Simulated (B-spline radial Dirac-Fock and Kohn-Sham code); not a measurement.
Level of theory: multi-electron Dirac-Fock with separately optimised hole states, Breit and Lamb-shift corrections added in first order; a B-spline atomic structure program. The model has no electron correlation.

**Question.** An atom or ion in its tabulated ground configuration has these computed binding energies (the last is its least bound level). Which is it?

| level | binding energy (eV) |
| --- | --- |
| 3p1/2 | 4172.9 |
| 4p1/2 | 1075.1 |
| 4f5/2 | 374.9 |
| 4f7/2 | 368.6 |
| 5s | 360.2 |
| 5p1/2 | 306.6 |
| 5d | 193.5 |

**Answer.** At¹⁰⁺: Z = 85 with 75 electrons, [Xe] 4f14 5d7.

**Question.** Identify the element and charge state from the binding energies below (tabulated ground configuration; the least bound level is included).

```
level  binding energy (eV)
    K              34290.4
   L1               7276.3
   L2               6970.3
   L3               6689.7
   M1               2876.5
 M2,3               2741.4
```

**Answer.** Te³⁹⁺: Z = 52 with 13 electrons, [Ne] 3s2 3p1. The hydrogen-like estimate √(E/Ry) = 50.2 for the K level lies 1.8 below Z (screening lowers it, relativity raises it); the outermost level, at 2741.4 eV, fixes the charge.
